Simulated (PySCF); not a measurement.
Input for PySCF:
```python
from pyscf import gto, scf, dft, solvent

mol = gto.Mole()
mol.atom = '''
    Ge    0.032454   -0.021642    0.299600
    F     0.771473    1.471419   -0.518933
    F    -0.886865   -1.394470   -0.546312
'''
mol.basis = 'def2-svp'
mol.charge = 1
mol.spin = 1
mol.verbose = 4
mol.build()

mf = dft.UKS(mol)
mf.xc = 'b3lyp'
mf = mf.PCM()
mf.with_solvent.method = 'IEF-PCM'
mf.with_solvent.eps = 1.8819
mf.kernel()
```

**Question.** What is the computed HOMO energy (B3LYP/def2-SVP, IEF-PCM(n-hexane) run with PySCF)?

**Answer.** -14.78 eV

**Question.** What total energy does B3LYP/def2-SVP, IEF-PCM(n-hexane) give?

**Answer.** -2275.9998 Eh

**Question.** Estimate the Mulliken (on the basis functions themselves) charges in atom order that B3LYP/def2-SVP, IEF-PCM(n-hexane) returns for this input.

**Answer.** Ge1 1.39, F2 -0.20, F3 -0.20

These values belong to the state on which the SCF converged, which isn't shown to be the lowest.
